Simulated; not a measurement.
Reactions of C$_{2}$H$_{6}$Te (`CC[TeH]`).

Calculated with an electronic-structure code (gas phase, PBE0-D4/def2-TZVP geometries, no zero-point term in ΔE). CCSD(T)/CBS adds triple-zeta CCSD(T) − MP2 to the extrapolated MP2 energy (def2 sets, frozen cores). This one scheme is used for every species, atoms too. DFT in def2-TZVPP. Open shells (•) are unrestricted, without spin–orbit coupling. Spin–orbit coupling would lower the free atoms: a little for C; strongly for Te. def2 core potentials past Kr. For Ge, Te outer-core shells are correlated without core-valence functions, so the limit isn't a true one: a few kJ/mol of doubt a bond, and 10 to 20 or more in all where bonds break to atoms. Scalar relativity is left out up to krypton. One conformer a species, not always the lowest.

```csv
reaction,PBE-D4 (eV),HF/CBS(def2) (eV),PBE0-D4 (eV),CCSD(T)/CBS(def2) (eV)
`CC[TeH]` → 2 C• + 6 H• + Te•,32.25,23.44,31.86,31.94
`CC[TeH]` + `COC([SiH3])=S` → `COC(=S)[TeH]` + `CC[SiH3]`,-0.26,-0.04,-0.21,-0.15
`CC[TeH]` + `F[SiH](F)F` → `CC[Si](F)(F)F` + H₂Te,-0.49,-0.48,-0.52,-0.40
`CC[TeH]` + `FCS` → `FC(S)[TeH]` + ethane,0.06,0.23,0.11,0.12
`CC[TeH]` + H• → `CC[Te]`• + H₂,-1.43,-1.50,-1.45,-1.50
`CC[TeH]` + HCl → `ClC[TeH]` + CH₄,0.23,0.29,0.28,0.29
`CC[TeH]` + `NC[O][GeH3]` → `[GeH3][O]C[TeH]` + `CCN`,0.32,0.37,0.34,0.35
`CC[TeH]` → H₂Te + ethylene,1.22,0.80,1.29,1.17
`CC[TeH]` + H–F → `FC[TeH]` + CH₄,0.36,0.34,0.45,0.56
```

Largest T1 diagnostic: 0.017, for `COC([SiH3])=S`.

Wall-clock times of runs on species here (2 to 11 atoms): PBE-D4/def2-TZVPP single point (21 runs), 0.1 to 12 s each; PBE0-D4/def2-TZVPP single point (21 runs), 0.05 to 9.5 s each; CCSD(T)/def2-TZVPP single point (21 runs), 0.1 s to 3.6 min each; PBE0-D4/def2-TZVP vibrational analysis (18 runs), 0.15 s to 2.5 min each. They ran on 2 to 4 threads of various AMD EPYC, Arm Neoverse and Intel Xeon processors (where recorded). Some hosts were shared, and the program was a development build.
